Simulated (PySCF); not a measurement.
The gradient vanishes at this geometry of H3Ti (charge +1), reached from a start meant as [TiH3]+.

```xyz
4

Ti     0.0504    -0.7754    -0.5120
H      0.0650     0.0392     1.0866
H     -0.8963     0.3983    -1.2487
H      0.7682     0.3537     0.6834
```
Charge +1, spin multiplicity 1.

**Question.** Minimum or saddle, according to PBE0-D3(BJ)/def2-SVP, restricted, density fitting (PySCF)?

**Answer.** Minimum. Modes (cm⁻¹): 298, 646, 886, 1540, 1791, 2839. Grid noise in these wavenumbers is a few cm⁻¹. The restricted singlet is unstable at its end point: a broken-symmetry unrestricted one lies 9.64 kcal/mol lower (<S²> = 0.86), a sign of diradical character.
